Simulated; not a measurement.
**Molecular dynamics of BBrH$_{4}$**

Input file:

```yaml
crystal:
  periodic: [false, false, false]
  atoms:
    - { symbol: B, position_ang: [0.009416, -0.121817, 0.12741] }
    - { symbol: H, position_ang: [0.000225, 0.188987, 1.368263] }
    - { symbol: H, position_ang: [1.065778, 0.102283, -0.366597] }
    - { symbol: H, position_ang: [-1.060612, 0.032516, -0.363964] }
    - { symbol: Br, position_ang: [0.085226, -2.395279, 0.658341] }
    - { symbol: H, position_ang: [0.035966, -0.891989, 1.365749] }
basis:
  gaussian: { orbitals: def2-SVP }
hamiltonian:
  xc: hf
md:
  timestep: 0.5
  n_steps: 200
  ensemble: nve
  temperature: 300.0
  initial_velocities: maxwell_boltzmann
  seed: 7407
```

Launched with:

```bash
$ dft run input.yaml --threads 1 --pin off --max-ram 2048MiB --backend cpu --events-out ev --progress --plain --runs-dir out
```

It starts at the highest image of a converged band, a first-order saddle point between two minima.

Output, in part (one step line in 7, the closing report, with atoms numbered from 0):

```
md step     0: t =     0.00 fs  T =   300.0 K  F+E_penalty+E_count = -70722.89033483 eV  E_kin = 0.155112 eV  conserved = -70722.73522283 eV  (32 SCF iters)
md step     7: t =     3.50 fs  T =   187.3 K  F+E_penalty+E_count = -70722.83162327 eV  E_kin = 0.096818 eV  conserved = -70722.73480492 eV  (33 SCF iters)
md step    14: t =     7.00 fs  T =   160.1 K  F+E_penalty+E_count = -70722.81773680 eV  E_kin = 0.082778 eV  conserved = -70722.73495833 eV  (32 SCF iters)
md step    21: t =    10.50 fs  T =   236.7 K  F+E_penalty+E_count = -70722.85731921 eV  E_kin = 0.122403 eV  conserved = -70722.73491639 eV  (33 SCF iters)
md step    28: t =    14.00 fs  T =   412.5 K  F+E_penalty+E_count = -70722.94811590 eV  E_kin = 0.213281 eV  conserved = -70722.73483516 eV  (33 SCF iters)
md step    35: t =    17.50 fs  T =   693.0 K  F+E_penalty+E_count = -70723.09337911 eV  E_kin = 0.358303 eV  conserved = -70722.73507586 eV  (33 SCF iters)
md step    42: t =    21.00 fs  T =   990.8 K  F+E_penalty+E_count = -70723.24716814 eV  E_kin = 0.512301 eV  conserved = -70722.73486711 eV  (32 SCF iters)
md step    49: t =    24.50 fs  T =  1438.7 K  F+E_penalty+E_count = -70723.47889497 eV  E_kin = 0.743878 eV  conserved = -70722.73501659 eV  (31 SCF iters)
md step    56: t =    28.00 fs  T =  1978.7 K  F+E_penalty+E_count = -70723.75800068 eV  E_kin = 1.023074 eV  conserved = -70722.73492636 eV  (32 SCF iters)
md step    63: t =    31.50 fs  T =  2609.1 K  F+E_penalty+E_count = -70724.08417724 eV  E_kin = 1.349001 eV  conserved = -70722.73517585 eV  (32 SCF iters)
md step    70: t =    35.00 fs  T =  3036.5 K  F+E_penalty+E_count = -70724.30571266 eV  E_kin = 1.569988 eV  conserved = -70722.73572513 eV  (33 SCF iters)
md step    77: t =    38.50 fs  T =  2682.6 K  F+E_penalty+E_count = -70724.12273171 eV  E_kin = 1.387023 eV  conserved = -70722.73570899 eV  (33 SCF iters)
md step    84: t =    42.00 fs  T =  1746.1 K  F+E_penalty+E_count = -70723.63761289 eV  E_kin = 0.902794 eV  conserved = -70722.73481922 eV  (28 SCF iters)
md step    91: t =    45.50 fs  T =  1506.9 K  F+E_penalty+E_count = -70723.51349773 eV  E_kin = 0.779152 eV  conserved = -70722.73434531 eV  (28 SCF iters)
md step    98: t =    49.00 fs  T =  2403.7 K  F+E_penalty+E_count = -70723.97825865 eV  E_kin = 1.242796 eV  conserved = -70722.73546299 eV  (28 SCF iters)
md step   105: t =    52.50 fs  T =  3104.9 K  F+E_penalty+E_count = -70724.34093577 eV  E_kin = 1.605336 eV  conserved = -70722.73559991 eV  (32 SCF iters)
md step   112: t =    56.00 fs  T =  3080.9 K  F+E_penalty+E_count = -70724.32842934 eV  E_kin = 1.592968 eV  conserved = -70722.73546173 eV  (34 SCF iters)
md step   119: t =    59.50 fs  T =  2458.9 K  F+E_penalty+E_count = -70724.00629725 eV  E_kin = 1.271365 eV  conserved = -70722.73493244 eV  (26 SCF iters)
md step   126: t =    63.00 fs  T =  1882.9 K  F+E_penalty+E_count = -70723.70823018 eV  E_kin = 0.973550 eV  conserved = -70722.73467973 eV  (28 SCF iters)
md step   133: t =    66.50 fs  T =  1651.1 K  F+E_penalty+E_count = -70723.58856621 eV  E_kin = 0.853688 eV  conserved = -70722.73487841 eV  (28 SCF iters)
md step   140: t =    70.00 fs  T =  1599.2 K  F+E_penalty+E_count = -70723.56175779 eV  E_kin = 0.826841 eV  conserved = -70722.73491675 eV  (27 SCF iters)
md step   147: t =    73.50 fs  T =  1587.6 K  F+E_penalty+E_count = -70723.55569307 eV  E_kin = 0.820848 eV  conserved = -70722.73484506 eV  (26 SCF iters)
md step   154: t =    77.00 fs  T =  1808.6 K  F+E_penalty+E_count = -70723.66981666 eV  E_kin = 0.935131 eV  conserved = -70722.73468616 eV  (28 SCF iters)
md step   161: t =    80.50 fs  T =  2380.0 K  F+E_penalty+E_count = -70723.96553560 eV  E_kin = 1.230579 eV  conserved = -70722.73495676 eV  (26 SCF iters)
md step   168: t =    84.00 fs  T =  2992.6 K  F+E_penalty+E_count = -70724.28278535 eV  E_kin = 1.547283 eV  conserved = -70722.73550245 eV  (32 SCF iters)
md step   175: t =    87.50 fs  T =  3058.2 K  F+E_penalty+E_count = -70724.31672619 eV  E_kin = 1.581191 eV  conserved = -70722.73553472 eV  (33 SCF iters)
md step   182: t =    91.00 fs  T =  2543.7 K  F+E_penalty+E_count = -70724.05079490 eV  E_kin = 1.315217 eV  conserved = -70722.73557794 eV  (33 SCF iters)
md step   189: t =    94.50 fs  T =  1813.2 K  F+E_penalty+E_count = -70723.67219851 eV  E_kin = 0.937512 eV  conserved = -70722.73468675 eV  (27 SCF iters)
md step   196: t =    98.00 fs  T =  1798.6 K  F+E_penalty+E_count = -70723.66497091 eV  E_kin = 0.929932 eV  conserved = -70722.73503873 eV  (33 SCF iters)
md step   200: t =   100.00 fs  T =  2044.6 K  F+E_penalty+E_count = -70723.79209821 eV  E_kin = 1.057117 eV  conserved = -70722.73498125 eV  (31 SCF iters)
Total energy: -70723.79209821 eV, -2599.0514213011 hartree
Atom 0 at     0.029326    -0.842015    -0.179040 Å, force     0.490680     3.256408    -2.222917 eV/Å
Atom 1 at     0.152739     4.371371     5.890011 Å, force     0.120700    -0.110932     0.211214 eV/Å
Atom 2 at     1.135464    -0.295973    -0.181662 Å, force    -1.347124     0.449361    -0.337998 eV/Å
Atom 3 at    -1.050774    -0.677596    -0.694058 Å, force     0.648618     1.107379    -0.060333 eV/Å
Atom 4 at     0.082347    -2.406887     0.594896 Å, force     0.207847    -4.813150     2.621299 eV/Å
Atom 5 at    -0.181382     4.677748     5.304837 Å, force    -0.120721     0.110934    -0.211265 eV/Å
Dipole moment:    -0.012153     0.090902    -0.024312 e Å
```

The run went to its last step. The conserved energy stayed within 0.17 meV per atom of its start (net change 0.04 meV per atom), so the integration is sound. The kinetic energy rose, since the run started high on the potential surface and went downhill. It ends in pieces (BBrH2 + H2), so much of that is their flight and rotation, not heat. A run of 0.1 ps of so small a system gives no equilibrium averages. The orbitals stay closed-shell, which can raise the energy where a bond breaks towards radicals; this wasn't checked here.

Between its relaxed ends the band would form B1–Br5, H2–H6 and break B1–H2, Br5–H6. These pairs go: B1–Br5 2.34 → 1.75 Å, H2–H6 1.08 → 0.74 Å, B1–H2 1.28 → 8.00 Å, Br5–H6 1.66 → 8.51 Å. In the last frame they stand as after the step (other bonds may differ from the relaxed reactants and products). It ends as BBrH2 + H2. Pairs count as bonded within 1.25 times the sum of covalent radii (0.12 Å more for H–H).

Last frame:

```xyz
6
Properties=species:S:1:pos:R:3
B 0.029 -0.842 -0.179
H 0.153 4.371 5.890
H 1.135 -0.296 -0.182
H -1.051 -0.678 -0.694
Br 0.082 -2.407 0.595
H -0.181 4.678 5.305
```

The run took 2.3 min on 1 thread of Arm Neoverse V2 (shared host), peak memory 0.11 GiB.
